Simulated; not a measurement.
`[I][GeH]1[BH][CH2]1`. The species carries charge 0 and has multiplicity 1. I takes the def2 core potential.

Z-matrix (Å, degrees):
```
Ge
B 1 1.968
C 1 2.356 2 38.0
I 1 2.509 2 122.2 3 114.5
H 1 1.539 2 126.8 3 -34.7
H 2 1.185 1 128.4 3 -148.9
H 3 1.091 1 145.3 2 98.0
H 3 1.090 1 81.6 2 -145.7
```

**Question.** What are the harmonic wavenumbers in cm⁻¹ at PBE0-D4/def2-TZVP (finite differences of forces, unscaled)? (An estimate is asked.)

**Answer.** The calculation gave: 71, 141, 218, 250, 483, 549, 593, 686, 744, 829, 867, 960, 1239, 1458, 2131, 2719, 3106, 3168.

**Question.** Is this a minimum?

**Answer.** Yes, all 18 modes are real.

**Question.** Give the ideal-gas thermochemistry at 298.15 K and 1 bar (rigid rotor, harmonic oscillator; point group C1, symmetry number 1).

**Answer.** Zero-point energy 120.9 kJ/mol; H(298) − E = 139.9 kJ/mol; entropy 350.3 J/(mol·K), of which translation 176.5, rotation 117.7, vibration 56.2; G(298) − E = 35.5 kJ/mol. Modes under 100 cm⁻¹ are hindered rotations or soft bends, so the harmonic entropy is rough.

**Question.** And at 400, 500, 600, 800 and 1000 K?

**Answer.** 
```
T (K)  H − E (kJ/mol)  S (J/mol/K)  G − E (kJ/mol)
  400           150.2        380.0            -1.8
  500           161.7        405.4           -41.1
  600           174.0        428.0           -82.7
  800           201.0        466.6          -172.3
 1000           230.1        499.1          -269.0
```

**Question.** Rotational constants (cm⁻¹)?

**Answer.** 0.2943, 0.03179, 0.0305.

Wall-clock times of runs on this molecule (8 atoms): PBE0-D4/def2-TZVP relaxation, 32 s; PBE0-D4/def2-TZVP vibrational analysis, 99 s. They ran on 4 threads of Arm Neoverse V2. The hosts were shared, so the times are rough. The program was a development build.
